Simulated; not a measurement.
Values are calculated unless marked as measured or tabulated.
Species: the cobalt ion Co2+. Configuration: [Ar] 3d6 4s1 (not the ground configuration). Level of theory: scalar-relativistic Kohn-Sham, PBEsol, spin-polarised, spherical densities, finite nucleus; open shells are filled with parallel spins first; Fermi nuclear charge, rms radius 3.7875 fm (a radial shooting solver on a logarithmic mesh with Libxc functionals).

Normalised radial functions P(r) = r R(r), r in bohr:

```
   r/bohr * 3d up, o 3d down (the largest magnitude, 1, reaches the edge; | marks zero, & curves that meet)
 0.007994 &
  0.01041 &
  0.01355 &
  0.01765 &
  0.02298 &
  0.02993 &
  0.03897 &
  0.05074 |&
  0.06607 | &
  0.08603 |  &
    0.112 |     &
   0.1459 |         o*
   0.1899 |                &
   0.2473 |                         &
   0.3221 |                                   o*
   0.4194 |                                             o*
   0.5461 |                                                    o*
    0.711 |                                                     o*
   0.9259 |                                                o*
    1.206 |                                       &
     1.57 |                          *o
    2.044 |               *o
    2.662 |       *o
    3.466 |  &
    4.513 |&
    5.877 &
    7.652 &
```

3d up: eigenvalue -35.190 eV, 0 radial nodes, <r> = 0.950 bohr, 90 % of the charge inside 1.61 bohr. 3d down: eigenvalue -30.494 eV, 0 radial nodes, <r> = 0.973 bohr, 90 % of the charge inside 1.66 bohr.

Time and hardware: the calculation behind this took 0.12 s on one thread (processor not recorded).
